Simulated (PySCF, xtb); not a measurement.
C2H10BN, neutral, multiplicity 1. Atoms are numbered in the order given.

```xyz
14

B      1.5766    -0.1163     0.0000
H      2.0605     0.3631    -1.0281
H      1.5650    -1.3508     0.0000
H      2.0605     0.3631     1.0281
C     -0.7022    -0.0998    -1.2261
N      0.0012     0.3382     0.0000
C     -0.7022    -0.0998     1.2261
H     -1.7581     0.2416    -1.2328
H     -0.6658    -1.2045    -1.2676
H     -0.1639     0.2968    -2.1052
H      0.0242     1.3689     0.0000
H     -1.7581     0.2416     1.2328
H     -0.6658    -1.2045     1.2676
H     -0.1639     0.2968     2.1052
```

Coordinates come from a PBE-D3(BJ)/def2-SVP optimisation. The isomer is the one that the SMILES or the coordinates give; other isomers of the formula were not compared.

Computed with IEF-PCM-ωB97X/def2-SVP in PySCF.

The values are the electrostatic part of the solvation free energy, E(continuum) − E(gas) at the gas-phase geometry, in a cavity of scaled van der Waals radii (PySCF's table); cavitation and dispersion terms are not included. In vacuum the orbital gap is 13.10 eV. The dipole moment in vacuum is 5.48 D.

Computed values in water (ε = 78.36), acetonitrile (ε = 35.69), cyclohexanone (ε = 15.62):
| solvent | ε | ΔG(elec) (kcal/mol) | dipole (D) | gap (eV) |
|---|---|---|---|---|
| water | 78.36 | -10.5 | 6.73 | 14.29 |
| acetonitrile | 35.69 | -10.2 | 6.70 | 14.26 |
| cyclohexanone | 15.62 | -9.6 | 6.62 | 14.20 |

For comparison, GFN2-xTB/ALPB(water) (xtb, at the GFN2-xTB geometry, all terms of that model) gives -10.1 kcal/mol.
